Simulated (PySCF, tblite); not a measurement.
Isomers of C7H10N2O, one GFN2-xTB conformer each. Single-point energies are computed at PBE0/pcSseg-1 (PySCF, gas phase, no added dispersion term), electronic only.

Question: Rank them by PBE0/pcSseg-1 energy, lowest first (kJ/mol).
A. `[CH3:1]/[N:2]=[CH:3]\[C@@H:4]1[CH:5]=[CH:6][C@@H:7]1[NH:8][CH:9]=[O:10]` with N2–C3–C4–C5 177°, C6–C7–N8–C9 148°, C7–N8–C9–O10 -3°
B. `[CH3:1][C:2](=[O:3])[c:4]1[cH:5][n:6]([CH3:7])[n:8][c:9]1[CH3:10]` with C1–C2–C4–C5 0°
C. `[CH2:1]=[CH:2][CH2:3][n:4]1[n:5][cH:6][cH:7][c:8]1[O:9][CH3:10]` with C1–C2–C3–N4 -125°, C2–C3–N4–N5 -84°, C7–C8–O9–C10 -2°
D. `[CH3:1][CH:2]([CH3:3])[O:4][c:5]1[cH:6][cH:7][n:8][n:9][cH:10]1` with C1–C2–O4–C5 160°, C2–O4–C5–C6 179°
E. `[CH3:1][C:2](=[O:3])[c:4]1[cH:5][n:6][n:7]([CH3:8])[c:9]1[CH3:10]` with C1–C2–C4–C5 1°
F. `[CH2:1]=[CH:2][n:3]1[n:4][cH:5][c:6]([O:7][CH3:8])[c:9]1[CH3:10]` with C1–C2–N3–N4 0°, C5–C6–O7–C8 0°

Answer: E (0.0), B (4.7), D (121.3), F (150.8), C (160.2), A (197.1).

As drawn, the lowest has an aromatic ring and an N–N linkage, which the highest lacks; the highest has a four-membered ring, a C=N bond and an N–H bond, which the lowest lacks. Neighbours about 10 kJ/mol apart or less (CC(=O)c1cnn(C)c1C and CC(=O)c1cn(C)nc1C; C=Cn1ncc(OC)c1C and C=CCn1nccc1OC) can change places with a better method, another conformer or zero-point energy. GFN2-xTB itself gives, in the same order: 0.0, 9.4, 86.8, 82.2, 108.1, 209.9. Both levels put the same isomer lowest; measured from each level's own lowest isomer, the values differ by up to 68.6 kJ/mol (C=Cn1ncc(OC)c1C: 82.2 against 150.8).

Q: Which frontier levels, dipoles and rotational constants go with these structures?

A: 
```tsv
SMILES	HOMO (eV, PBE0/pcSseg-1)	LUMO (eV)	dipole (D)	A, B, C (MHz)
CC(=O)c1cnn(C)c1C	-7.10	-0.85	2.55	2608, 1025, 746.0
CC(=O)c1cn(C)nc1C	-7.10	-0.96	4.97	2256, 1050, 726.5
CC(C)Oc1ccnnc1	-6.51	-1.09	4.90	3484, 774.8, 688.3
C=Cn1ncc(OC)c1C	-5.99	-0.61	1.59	3069, 890.8, 696.4
C=CCn1nccc1OC	-6.36	0.20	3.00	1787, 1176, 773.2
C/N=C\[C@@H]1C=C[C@@H]1NC=O	-6.87	-0.35	3.03	1545, 1373, 832.0
```

Q: What happens when harmonic zero-point energies from GFN2-xTB frequencies are added?

A: 
| SMILES | ZPE (kJ/mol) | electronic (kJ/mol) | with ZPE (kJ/mol) |
| --- | --- | --- | --- |
| CC(=O)c1cnn(C)c1C | 421.0 | 0.0 | 0.0 |
| CC(=O)c1cn(C)nc1C | 419.6 | 4.7 | 3.3 |
| CC(C)Oc1ccnnc1 | 421.9 | 121.3 | 122.3 |
| C=Cn1ncc(OC)c1C | 419.4 | 150.8 | 149.2 |
| C=CCn1nccc1OC | 420.1 | 160.2 | 159.4 |
| C/N=C\[C@@H]1C=C[C@@H]1NC=O | 415.9 | 197.1 | 192.0 |

The zero-point energies span 6.0 kJ/mol. The order is unchanged.

Q: As an exercise, what shares would exp(−E/RT) give at 2000 K from these electronic energies alone (no entropy, no degeneracies)?

A: RT = 16.629 kJ/mol: CC(=O)c1cnn(C)c1C 57.0 %, CC(=O)c1cn(C)nc1C 43.0 %, CC(C)Oc1ccnnc1 under 0.1 %, C=Cn1ncc(OC)c1C under 0.1 %, C=CCn1nccc1OC under 0.1 %, C/N=C\[C@@H]1C=C[C@@H]1NC=O under 0.1 %.

Wall times with 20 atoms in the input, where recorded: PBE0/pcSseg-1 NMR shielding in PySCF (6 runs), 33 s to 2.3 min each. They ran on one thread of various Arm Neoverse and Intel Xeon processors (where recorded). Each time covers all that its run computed. Some hosts were shared with other jobs, which can slow a run.
